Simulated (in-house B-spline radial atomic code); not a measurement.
A run on neutral californium that did not converge. Method: scalar-relativistic (X2C) Hartree-Fock with fractional occupations, spin-polarised, spherical fractional occupations, Fermi nucleus of rms radius 5.84348 fm; computed with an all-electron radial atomic-structure program (B-spline basis).

Command:
```bash
python run_scf.py task.json out
```
Settings (nuclear radius in fm, mass in u):
```
Z                98
configuration    [Rn] 5f10 7s2
hamiltonian      x2c
method           hf,
spin_polarised   True
nucleus          fermi
rms_radius       5.84348
atomic_mass      251.07959
speed_of_light   137.035999084
```

First and last ten iterations of the last attempt (damped for 15 steps, keeping 80 % of the old Fock matrix, then DIIS):
```
 iter        energy (Eh)    residual
    1      -32943.776229    1.90e+00
    2      -32943.113565    1.85e-01
    3      -32945.887368    1.14e-01
    4      -32945.980584    8.72e-02
    5      -32946.026420    6.66e-02
    6      -32946.049349    5.08e-02
    7      -32946.061225    3.87e-02
    8      -32946.067765    2.95e-02
    9      -32943.788037    1.33e-01
   10      -32945.887298    5.91e-02
  111      -32943.829116    1.32e-01
  112      -32943.832562    1.32e-01
  113      -32943.829375    1.32e-01
  114      -32943.829053    1.32e-01
  115      -32943.831853    1.32e-01
  116      -32943.829853    1.32e-01
  117      -32946.057717    1.60e-02
  118      -32946.057317    1.62e-02
  119      -32943.834232    1.31e-01
  120      -32943.835172    1.31e-01
 not converged after 120 iterations
```

The smallest residual met was 7.1e-03; the threshold is about 1e-06. No energy from this run should be used. Time taken, with all properties: 16 s on 1 thread of Intel(R) Xeon(R) 6975P-C, on a shared host.
